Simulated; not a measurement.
Atom: arsenic atom, As, charge 0, multiplicity 4.

Wanted: electron affinity to the triplet, in eV. Terms: non-relativistic; six Cartesian d functions in 6-31G* and its kin unless marked 5d; frozen cores in correlated levels (noble-gas shells and the d and f shells of earlier blocks); open shells spin-unrestricted; each state is the SCF solution reached for its charge and spin; no spin-orbit coupling. Anions need diffuse functions, which STO-3G, LANL2DZ, def2-SVP, cc-pVDZ and Pople sets without + lack.

| species | coefficient | E at MP2/6-31G*, Eh | E at wB97M-V/def2-TZVPD, Eh |
|---|---|---|---|
| charge -1, triplet | -1 | -2233.94856 | -2235.69764 |
| charge 0, quartet | +1 | -2233.95975 | -2235.68745 |

Measured values: pymatgen's periodic table; they hold spin-orbit and core effects.  Value to compare with, the measured value: 0.80 eV. 1 Eh = 27.2114 eV.

Problem. Compute it at each level from the table, and compare with the measured value.

Solution. 
- MP2/6-31G*: the sum of coefficient times E is -0.01119 Eh, or -0.304 eV. Result: -0.30 eV. Its error against the measured value is -1.10 eV.
- wB97M-V/def2-TZVPD: the sum of coefficient times E is 0.01019 Eh, or 0.277 eV. Result: 0.28 eV. Its error against the measured value is -0.52 eV.

The program is a code for electronic structure.
